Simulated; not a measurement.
Initial-state core-level shifts of neutral rutherfordium when its valence configuration changes from [Rn] 5f14 6d2 7s2. All-electron calculation, scalar-relativistic Kohn-Sham, PBE, spin-polarised, spherical densities, finite nucleus; open shells are filled with parallel spins first (spin-orbit coupling, left out, can overturn this in heavy ions); Fermi nuclear charge, rms radius 5.95 fm (estimated from 0.836 A^(1/3) + 0.57 fm). Program: a radial shooting solver on a logarithmic mesh with Libxc functionals. Shifts are changes of the shell-averaged eigenvalues in eV (positive: less bound); the change of the density at the nucleus, which sets a Mossbauer isomer shift, is in e/bohr^3, on a base of 1.951e+07.

| valence | 2s | 3d | 4s | 5d | density at nucleus |
|---|---|---|---|---|---|
| 5f13 6d2 7s2 7p1 | -9.594 | -10.009 | -9.929 | -9.219 | +518 |
| 5f13 6d3 7s2 | -6.392 | -6.821 | -6.750 | -6.020 | +369 |
| 5f14 6d2 7s1.5 7p0.5 | -0.847 | -0.846 | -0.848 | -0.848 | -204 |
| 5f13.5 6d2.5 7s2 | -3.177 | -3.384 | -3.352 | -3.008 | +184 |
| 5f13 6d4 7s1 | -5.095 | -5.532 | -5.470 | -4.721 | -149 |
| 5f14 6d1 7s2 7p1 | -2.923 | -2.909 | -2.904 | -2.931 | +130 |
| 5f13.5 6d2 7s1.5 7p1 | -5.509 | -5.710 | -5.677 | -5.345 | +19 |
| 5f14 6d2 7s1 7p1 | -1.599 | -1.597 | -1.602 | -1.604 | -433 |
| 5f14 6d3 7s1 | +0.982 | +0.976 | +0.969 | +0.993 | -478 |

Timing: 10 timed runs behind this needed 0.49 to 0.51 s of wall time each (median 0.5 s), on one thread (processor not recorded).
